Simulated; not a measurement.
The gradient vanishes at this geometry of CH4AlN.

```xyz
7

C      0.5879    -0.3940     0.1216
N     -0.8326     0.0681     0.1650
Al     1.0043     1.1783    -1.0662
H      0.6091    -1.4171    -0.2794
H      0.9727    -0.4335     1.1504
H     -1.3422     0.0353    -0.7194
H     -0.9994     0.9629     0.6280
```
Charge 0, spin multiplicity 1.

### Question
Is this stationary point a minimum or a saddle point for PBE/def2-TZVP, restricted? Give the evidence from the Hessian.

### Answer
Minimum. Vibrational wavenumbers (cm⁻¹): 183, 244, 440, 505, 562, 935 (the lowest ones). Another start of this set ends 121.5 kJ/mol lower at this level (C[NH][Al]; Cs).
